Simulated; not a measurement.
The numbers below are computed, except where a source is named.
Problem. Neutral polonium, configuration [Hg] 6p4 (the NIST ground configuration). Code: a radial shooting solver on a logarithmic mesh with Libxc functionals. Model: Dirac Kohn-Sham, LDA (Slater exchange, Perdew-Zunger correlation), spin-unpolarised, spherical densities, finite nucleus; open shells fill j = l - 1/2 first; Fermi nuclear charge, rms radius 5.5628 fm. Some entries of the table are withheld. Estimate them.

orbital,occ.,eigenvalue (Ry),<r^2> (bohr^2)
1s1/2,2,-6832.624,0.0003362
2s1/2,2,(1),0.005025
2p1/2,2,-1185.450,0.003519
2p3/2,4,-1005.120,0.004697
3s1/2,2,-298.9600,0.03254
3p1/2,2,-277.5944,(2)
3p3/2,4,-237.0887,(3)
3d3/2,4,-201.8113,0.02717
3d5/2,6,-193.2493,0.02886
4s1/2,2,-69.41911,0.1549
4p1/2,2,(4),(5)
4p3/2,4,(6),(7)
4d3/2,4,-34.69765,0.1923
4d5/2,6,-32.81834,0.2027
4f5/2,6,-12.90311,0.2162
5s1/2,2,-12.54920,0.7343
4f7/2,8,-12.46340,0.2223
5p1/2,2,-9.23703,0.8303
5p3/2,4,-7.22412,1.011
5d3/2,4,-2.55069,1.537
5d5/2,6,-2.29652,1.651
6s1/2,2,-1.22736,4.808
6p1/2,2,(8),7.500
6p3/2,2,(9),10.23
7s1/2,0,-0.04831,57.70

Solution. 
(1) 2s1/2 eigenvalue (Ry): -1232.222
(2) 3p1/2 <r^2> (bohr^2): 0.02947
(3) 3p3/2 <r^2> (bohr^2): 0.03576
(4) 4p1/2 eigenvalue (Ry): -60.05989
(5) 4p1/2 <r^2> (bohr^2): 0.1564
(6) 4p3/2 eigenvalue (Ry): -49.99178
(7) 4p3/2 <r^2> (bohr^2): 0.1870
(8) 6p1/2 eigenvalue (Ry): -0.54053
(9) 6p3/2 eigenvalue (Ry): -0.36276

The calculation behind this needed 0.18 s (wall time) on one thread of Arm Neoverse V2. The host was shared, so the time is rough.
